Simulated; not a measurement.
Question: Spin polarisation of the 6d4 shell in the bohrium ion Bh2+. Start: [Rn] 5f14 6d(up 2, down 2) 7s(up 0.5, down 0.5); electrons of 6d are moved from spin down to spin up, other shells keep equal spins. Method: scalar-relativistic Kohn-Sham, PBE, spin-polarised, spherical densities, finite nucleus; Fermi nuclear charge, rms radius of each element as measured or else 0.836 A^(1/3) + 0.57 fm; computed with a radial shooting solver on a logarithmic mesh with Libxc functionals. Estimate the energy gained and the exchange splitting at a moment of 4 Bohr magnetons.

Answer: At moment 4 the spin-polarisation energy is -2.616 eV and the 6d exchange splitting 2.622 eV, that is 0.656 eV per Bohr magneton; E = -I m^2/4 would give I = 0.654 eV.

Of two timed runs behind this, the shorter took 0.48 s of wall time and the longer 0.49 s, on one thread (processor not recorded).
